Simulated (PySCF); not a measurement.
Isomers of C5H13NOSi, from PBE0-D3(BJ)/def2-SVP geometry optimisation, gas phase (PySCF 2.14.0). One conformer each, no zero-point energy, no frequencies.

**Question.** Which isomer lies lowest at this level?
A. `[CH3:1][C@@H:2]1[CH2:3][NH:4][Si@H:5]([OH:6])[C@H:7]1[CH3:8]` with N4–Si5–O6–H -45°, C1–C2–C3–N4 -82°, C2–C3–N4–Si5 -24°, C3–N4–Si5–O6 123°, N4–Si5–C7–C8 -98°: A = 2004, B = 1555, C = 1334 MHz, dipole 2.08 D
B. `[CH3:1][O:2][SiH2:3][N:4]1[CH2:5][CH2:6][CH2:7][CH2:8]1` with C1–O2–Si3–N4 172°, O2–Si3–N4–C5 -81°, Si3–N4–C5–C6 170°, N4–C5–C6–C7 25°, C5–C6–C7–C8 -38°, C6–C7–C8–N4 38°: A = 4437, B = 832.5, C = 792.5 MHz, dipole 0.51 D
C. `[CH3:1][O:2][CH2:3][C@@H:4]1[CH2:5][NH:6][SiH2:7][CH2:8]1` with C1–O2–C3–C4 180°, O2–C3–C4–C5 64°, C3–C4–C5–N6 -167°, C4–C5–N6–Si7 28°, C5–N6–Si7–C8 -7°, N6–Si7–C8–C4 -16°: A = 3920, B = 892.4, C = 827.0 MHz, dipole 1.85 D

**Answer.** A. That is `C[C@@H]1CN[Si@H](O)[C@H]1C`, 24.7 kcal/mol below the next.

```csv
SMILES,mapped SMILES,E (Eh),relative (kcal/mol),relative (kJ/mol),dipole (D)
C[C@@H]1CN[Si@H](O)[C@H]1C,[CH3:1][C@@H:2]1[CH2:3][NH:4][Si@H:5]([OH:6])[C@H:7]1[CH3:8],-617.08689,0.0,0.0,2.08
CO[SiH2]N1CCCC1,[CH3:1][O:2][SiH2:3][N:4]1[CH2:5][CH2:6][CH2:7][CH2:8]1,-617.04750,24.7,103.4,0.51
COC[C@@H]1CN[SiH2]C1,[CH3:1][O:2][CH2:3][C@@H:4]1[CH2:5][NH:6][SiH2:7][CH2:8]1,-617.01176,47.1,197.3,1.85
```

As drawn, the lowest has an O–H bond and an Si–O bond, which the highest lacks.

Time and hardware: 3 timed runs behind this (PBE0-D3(BJ)/def2-SVP geometry optimisation; inputs of 21 atoms) took 2.9 to 15 min of wall time each, on one thread of various AMD EPYC and Arm Neoverse processors. The hosts were shared, so the times are rough.
